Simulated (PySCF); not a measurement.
A structure optimised at PBE-D3(BJ)/def2-SVP, used in a PySCF frequency run:

```xyz
11

C     -2.4182    -0.5519    -0.2219
C     -1.7294     0.5905    -0.0351
Ge     0.1755     0.5178     0.2940
N      1.4155     0.1555    -1.1151
C      1.4564    -1.0426    -0.6152
O      0.6923    -1.3292     0.4759
H     -1.9159    -1.5340    -0.1975
H     -3.5079    -0.5503    -0.3968
H     -2.2420     1.5683    -0.0482
H      0.6744     1.3950     1.4730
H      2.0762    -1.8780    -1.0078
```

Problem. Write its SMILES and formula.

Solution. C=[CH][Ge@@H]1[N]=C[O]1, C3H5GeNO

Problem. What are its rotational constants (standard atomic weights)?

Solution. 4.6141, 2.1671, 1.8152 GHz
